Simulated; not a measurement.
One change: `C[O][In]([CH3])[NH2]` becomes `[CH3][In]([NH2])[SiH2][TeH]`.

PBE0-D4/def2-TZVP geometries, multiplicity 1. Each molecule was computed in one conformer, which needn't be the lowest.

Elements past krypton have def2 core potentials.

```
                                        property  `C[O][In]([CH3])[NH2]`
              LUMO energy (PBE0/def2-TZVPP) / eV                   -0.64
  size of the dipole moment (PBE/def2-TZVPP) / D                    2.18
              HOMO energy (PBE0/def2-TZVPP) / eV                   -6.88
         HOMO–LUMO gap (ωB97M-V/def2-TZVPP) / eV                   10.08
size of the dipole moment (B3LYP/def2-TZVPP) / D                    2.28
           HOMO energy (ωB97M-V/def2-TZVPP) / eV                   -9.27
```

(1) What does the change do to each property? (An estimate is asked.)

## Answers

(1) Computed: 
```json
{"property": "LUMO energy (PBE0/def2-TZVPP) / eV", "`[CH3][In]([NH2])[SiH2][TeH]`": "-1.29", "shift": "-0.65"}
{"property": "size of the dipole moment (PBE/def2-TZVPP) / D", "`[CH3][In]([NH2])[SiH2][TeH]`": "1.75", "shift": "-0.43"}
{"property": "HOMO energy (PBE0/def2-TZVPP) / eV", "`[CH3][In]([NH2])[SiH2][TeH]`": "-6.26", "shift": "0.62"}
{"property": "HOMO–LUMO gap (ωB97M-V/def2-TZVPP) / eV", "`[CH3][In]([NH2])[SiH2][TeH]`": "8.53", "shift": "-1.55"}
{"property": "size of the dipole moment (B3LYP/def2-TZVPP) / D", "`[CH3][In]([NH2])[SiH2][TeH]`": "1.76", "shift": "-0.52"}
{"property": "HOMO energy (ωB97M-V/def2-TZVPP) / eV", "`[CH3][In]([NH2])[SiH2][TeH]`": "-8.30", "shift": "0.97"}
```

With PBE0 the HOMO rises by 0.62 eV and the LUMO falls by 0.65 eV, so the gap narrows by about 1.27 eV. PBE moves the HOMO by 0.17 eV and ωB97M-V by 0.97 eV. Dipoles are sizes alone; their direction can turn.

B3LYP here is the variant with VWN-RPA as its local correlation; programs differ in this.

Spin–orbit coupling is left out; it splits and shifts lone-pair levels of the heavy atoms by tenths of an eV.

Positive LUMOs are unbound, so they and the gaps depend on the basis.

Wall-clock times of runs on species here (13 atoms): PBE0-D4/def2-TZVPP single point (2 runs), 7 to 10 s each; wB97M-V/def2-TZVPP single point (2 runs), 7 to 13 s each; B97M-V/def2-TZVPP single point (2 runs), 10 to 12 s each; PBE0-D4/def2-TZVP relaxation (2 runs), 78 s to 2.8 min each; PBE0-D4/def2-TZVP vibrational analysis (2 runs), 2.4 to 2.6 min each. They ran on one NVIDIA H100 GPU, with 2 threads of AMD EPYC 7R13. The hosts and some GPUs were shared, so the times are rough. The program was a development build.
